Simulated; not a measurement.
Reactions of C$_{2}$H$_{8}$BNO, SMILES `CB(O)CN`.

Gas-phase electronic energies from the program, PBE0-D4/def2-TZVP geometries. CCSD(T)/CBS adds triple-zeta CCSD(T) − MP2 to the extrapolated MP2 energy (def2 sets, frozen cores). This one scheme is used for every species. DFT in def2-TZVPP. For V outer-core shells are correlated without core-valence functions, which leaves a few kJ/mol of doubt a bond. Scalar relativity is left out up to krypton. Each species was taken in one conformer, which may not be the lowest.

```
                                                                      reaction  PBE-D4 (kcal/mol)  r2SCAN-D4 (kcal/mol)  CCSD(T)/CBS(def2) (kcal/mol)
                                       `CB(O)CN` + `OCF` → `CB(O)OCF` + CH₃NH₂              -29.4                 -31.6                         -31.2
                                           `CB(O)CN` + H₂O → `CB(O)O` + CH₃NH₂              -28.9                 -30.6                         -29.2
                   `CB(O)CN` + `FC(F)(F)O[SiH3]` → `C[SiH2]OC(F)(F)F` + `NCBO`               -5.7                  -5.3                          -5.1
                            `CB(O)CN` + `Cl[SiH2]Cl` → `NC[SiH](Cl)Cl` + `CBO`               -2.5                  -1.7                          -1.2
                     `CB(O)CN` + `F[SiH2]C[SiH3]` → `C[SiH2]C[SiH2]F` + `NCBO`               -3.8                  -3.2                          -3.3
                                           `CB(O)CN` + `C=N` → `N=CCN` + `CBO`               -0.3                  -0.3                           0.6
                                           `CB(O)CN` + H–F → `CB(O)F` + CH₃NH₂              -36.3                 -38.9                         -36.5
`CB(O)CN` + `[CH3][V](=[O])([OH])[OH]` → `CB(C)CN` + `[O]=[V]([OH])([OH])[OH]`               -5.2                  -5.1                          -1.3
```

Largest T1 diagnostic: 0.032, for `[O]=[V]([OH])([OH])[OH]`, so its coupled-cluster energy is less sure.

Wall times of runs on species here (2 to 15 atoms): PBE-D4/def2-TZVPP single point (21 runs), 0.2 to 7 s each on 2 to 4 threads, plus one NVIDIA H100 GPU for one of the runs; CCSD(T)/def2-TZVPP single point (21 runs), 0.25 s to 15 min each on 2 to 4 threads, plus one NVIDIA H100 GPU for 3 of the runs. They ran on various AMD EPYC, Arm Neoverse and Intel Xeon processors (where recorded). Some hosts and some GPUs were shared, and the program was a development build.
